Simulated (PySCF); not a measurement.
Ranking problems on computed properties.

Species are written as SMILES; each is one conformer at its optimised geometry, gas phase, non-relativistic unless stated. Electronic properties by PySCF.

Dipoles, sizes and rotational constants follow the conformer. The torsions of the flexible species, by atom-mapped SMILES:
- `[CH:1]#[C:2][CH2:3][C@H:4]([CH3:5])[C:6]([F:7])=[C:8]([F:9])[F:10]`: C2–C3–C4–C5 -177°, C3–C4–C6–F7 64°
- `[CH3:1]/[CH:2]=[CH:3]\[PH2+:4][CH2:5][C:6]([CH3:7])=[O:8]`: C2–C3–P4–C5 176°, C3–P4–C5–C6 71°, P4–C5–C6–C7 -179°
- `[N:1]#[C:2][CH2:3][P:4]([NH2:5])[c:6]1[cH:7][cH:8][s:9][cH:10]1`: C2–C3–P4–N5 -159°, C3–P4–C6–C7 -74°, H–N5–P4–C3 164°, H–N5–P4–C3 -78°
- `[CH2:1]=[C:2]([SiH2:3][O:4][C:5]([CH3:6])=[S:7])[S:8][CH3:9]`: C1–C2–Si3–O4 -14°, C2–Si3–O4–C5 77°, Si3–O4–C5–C6 180°, C1–C2–S8–C9 -3°
- `[CH3:1][NH:2][Si@@:3]1([C:4]#[N:5])[CH2:6][CH2:7][C@@H:8]1[S:9][CH3:10]`: C1–N2–Si3–C4 -41°, C7–C8–S9–C10 73°
- `[CH3:1][C:2](=[O:3])[CH:4][C:5]([CH3:6])=[O:7]`: C1–C2–C4–C5 -168°, C2–C4–C5–C6 9°
- `[O:1]=[S:2](=[O:3])([Cl:4])[c:5]1[cH:6][cH:7][c:8]([F:9])[cH:10][cH:11]1`: O1–S2–C5–C6 159°

The conformers of `FC(F)[C@@]12C=CC[C@]1(F)C2`, `FC[C@@H]1C=CCC1` and `C/N=C\[C@H]1[SiH2]O[SiH2]C1=O` aren't listed.

Question: Rank by HOMO energy, highest first (PBE0/pcSseg-1 at GFN2-xTB geometries).
A. `FC[C@@H]1C=CCC1`
B. `c1(P(N)CC#N)ccsc1`
C. `C/N=C\[C@H]1[SiH2]O[SiH2]C1=O`
D. `CN1C=CC=C1`
E. `FC(F)[C@@]12C=CC[C@]1(F)C2`
F. `C/C=C\[PH2+]CC(C)=O`
G. `C#CC[C@H](C)C(F)=C(F)F`

Answer: D (-6.02 eV), B (-6.61 eV), C (-6.93 eV), A (-7.13 eV), G (-7.23 eV), E (-7.37 eV), F (-12.15 eV).

Question: By how much do the two ends of that ranking differ?

Answer: By 6.13 eV, between `Cn1cccc1` and `C/C=C\[PH2+]CC(C)=O`.

Question: Rank by HOMO–LUMO gap, highest first (PBE0/pcSseg-1 at GFN2-xTB geometries).
A. `C/N=C\[C@H]1[SiH2]O[SiH2]C1=O`
B. `C#CC[C@H](C)C(F)=C(F)F`
C. `CN[Si@@]1(C#N)CC[C@@H]1SC`
D. `C=C([SiH2]OC(C)=S)SC`

Answer: B (7.89 eV), C (5.71 eV), A (5.27 eV), D (4.85 eV).

Question: Rank by smallest rotational constant, lowest first (GFN2-xTB).
A. `CC(=O)[CH]C(C)=O` [radical]
B. `CN[Si@@]1(C#N)CC[C@@H]1SC`
C. `C=C([SiH2]OC(C)=S)SC`
D. `Cn1cccc1`
E. `FC([C@@H](C)CC#C)=C(F)F`

Answer: C (0.441 GHz), B (0.564 GHz), E (0.831 GHz), A (1.369 GHz), D (2.613 GHz).

Question: Rank by dipole moment, lowest first (PBE0/pcSseg-1 at GFN2-xTB geometries).
A. `C1C[Si@@](NC)(C#N)[C@H]1SC`
B. `Cn1cccc1`
C. `O=S(=O)(Cl)c1ccc(F)cc1`
D. `C#CC[C@H](C)C(F)=C(F)F`
E. `N#CCP(N)c1ccsc1`

Answer: D (2.10 D), B (2.29 D), C (3.70 D), E (4.83 D), A (5.61 D).

Question: By how much do the two ends of that ranking differ?

Answer: By 3.51 D, between `CN[Si@@]1(C#N)CC[C@@H]1SC` and `C#CC[C@H](C)C(F)=C(F)F`.

Time and hardware: 11 timed runs behind this (inputs of 13 to 22 atoms) needed 12 s to 2.1 min of wall time each (median 46 s), on one thread of Arm Neoverse N1 or Intel Xeon 6975P-C (where recorded). Some hosts were shared with other jobs.
